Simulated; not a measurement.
Reactions of BClFH$_{4}$NSi, SMILES `N[SiH](Cl)BF`.

Computed with an electronic-structure code on PBE0-D4/def2-TZVP structures; ΔE is electronic, products minus reactants. CCSD(T)/CBS is the MP2 limit (def2-TZVPP, def2-QZVPP) plus CCSD(T) − MP2 in def2-TZVPP, frozen cores. This one scheme is used for every species. For Ge outer-core shells are correlated without core-valence functions, which leaves a few kJ/mol of doubt a bond. Scalar relativity is left out up to krypton. One conformer a species, not always the lowest.

Question: Order these by ΔE at CCSD(T)/CBS, lowest first. (An estimate is asked.)
A. `N[SiH](Cl)BF` + CH₃OH → `CO[SiH](N)Cl` + `BF`
B. `N[SiH](Cl)BF` + NH₃ → `N[SiH](N)Cl` + `BF`
C. `N[SiH](Cl)BF` + `[AlH2][CH2]Cl` → `N[SiH](Cl)CCl` + `F[BH][AlH2]`
D. `N[SiH](Cl)BF` + `[NH2][GeH2][O]BF` → `[NH2][GeH2][O][SiH](N)Cl` + `FBBF`
E. `N[SiH](Cl)BF` + `N[SiH2]S` → `N[SiH2]S[SiH](N)Cl` + `BF`

Answer: A (-33.6 kcal/mol), E (-25.9 kcal/mol), B (-23.5 kcal/mol), C (+1.2 kcal/mol), D (+8.0 kcal/mol).

Largest T1 diagnostic: 0.014, for `FBBF`.

Wall times of runs on species here: PBE0-D4/def2-TZVP vibrational analysis (12 runs), 2.1 s to 4.6 min each. They ran on 2 to 4 threads of various AMD EPYC and Arm Neoverse processors (where recorded). Some shared hosts; development build.
